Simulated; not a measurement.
All-electron atom: Tl4+ in [Kr] 4d10 4f14 5s2 5p5 5d9 6s1 (not the ground configuration).

All-electron calculation, Dirac Kohn-Sham, PBE, spin-unpolarised, spherical densities, finite nucleus; open shells are shared between the two j in proportion to 2j + 1; Fermi nuclear charge, rms radius 5.4759 fm. Program: a radial shooting solver on a logarithmic mesh with Libxc functionals.

Energy parts (eV):
part                       energy
total                  -551757.31
kinetic                 638795.76
electron-nucleus      -1389667.06
Hartree                 209452.53
exchange-correlation    -10338.53

Orbitals (lengths in bohr, moments of r in powers of bohr; <r^-3> diverges for s and p1/2):
| orbital | occ. | eigenvalue (eV) | <r^-3> | <r> |
|---|---|---|---|---|
| 1s1/2 | 2 | -85488.56 | - | 0.01632 |
| 2s1/2 | 2 | -15254.37 | - | 0.06808 |
| 2p1/2 | 2 | -14650.53 | - | 0.05589 |
| 2p3/2 | 4 | -12585.01 | 22400 | 0.06468 |
| 3s1/2 | 2 | -3682.145 | - | 0.1770 |
| 3p1/2 | 2 | -3408.545 | - | 0.1674 |
| 3p3/2 | 4 | -2949.342 | 5262 | 0.1835 |
| 3d3/2 | 4 | -2495.875 | 922.0 | 0.1595 |
| 3d5/2 | 6 | -2397.793 | 756.7 | 0.1644 |
| 4s1/2 | 2 | -863.8718 | - | 0.3915 |
| 4p1/2 | 2 | -745.7365 | - | 0.3930 |
| 4p3/2 | 4 | -634.0670 | 1285 | 0.4273 |
| 4d3/2 | 4 | -440.7755 | 203.5 | 0.4331 |
| 4d5/2 | 6 | -419.9276 | 163.2 | 0.4442 |
| 4f5/2 | 6 | -170.3621 | 35.34 | 0.4632 |
| 4f7/2 | 8 | -165.7474 | 33.52 | 0.4696 |
| 5s1/2 | 2 | -182.9347 | - | 0.8712 |
| 5p1/2 | 1.66667 | -142.8098 | - | 0.9298 |
| 5p3/2 | 3.33333 | -121.8823 | 238.2 | 1.017 |
| 5d3/2 | 3.6 | -65.5167 | 26.18 | 1.246 |
| 5d5/2 | 5.4 | -62.8907 | 20.65 | 1.282 |
| 5f5/2 | 0 | -19.6730 | 0.7492 | 2.757 |
| 5f7/2 | 0 | -19.5843 | 0.7134 | 2.779 |
| 6s1/2 | 1 | -48.9771 | - | 2.025 |
| 6p1/2 | 0 | -38.8451 | - | 2.289 |
| 6p3/2 | 0 | -35.5642 | 38.01 | 2.475 |
| 6d3/2 | 0 | -22.8906 | 3.932 | 3.254 |
| 6d5/2 | 0 | -22.4893 | 3.222 | 3.311 |

The highest occupied level is 6s1/2 at -48.977 eV. The electron density at the nucleus is 2.523e+06 e/bohr^3.

Time and hardware: the run behind this took 0.14 s of wall time on one thread (processor not recorded).
